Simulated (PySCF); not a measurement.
# From computed data to an observable: oscillator strength and radiative lifetime

GeH₃O₃, SMILES [OH][Ge]([OH])[OH] (connectivity only; charge and spin as stated), charge +1, multiplicity 1.

Geometry optimised at ωB97X-D3(BJ)/def2-SVP. The multiplicity is an assumed one; other spin states were not compared. The isomer is the one that the SMILES or the coordinates give; other isomers of the formula were not compared. Other conformers were not sampled.

TDDFT-CAM-B3LYP/def2-SVPD run with PySCF puts the first singlet state with f over 0.02 at 7.19 eV (vertical), with the transition dipole (0.181, -0.408, 0.000) in atomic units.

Find the oscillator strength, the wavelength and the radiative lifetime that this transition would have in vacuum if emission retraced absorption.


|μ|² = 0.1992 au, so |μ| = 1.13 D. ΔE = 7.19/27.211 = 0.2642 hartree. f = (2/3) ΔE |μ|² = 0.035 (the program prints 0.035).
λ = 1239.84/7.19 = 172 nm; ν = 57991 cm⁻¹.
Einstein's coefficient A = 0.6670 ν² f s⁻¹ (ν in cm⁻¹) = 7.9e7 s⁻¹, so τ = 1/A = 13 ns. This state is S3; the lower singlets have f = 0.000, 0.000. The figure is the radiative limit of this one transition; relaxation, internal conversion, crossing to triplets and a medium change what is measured.
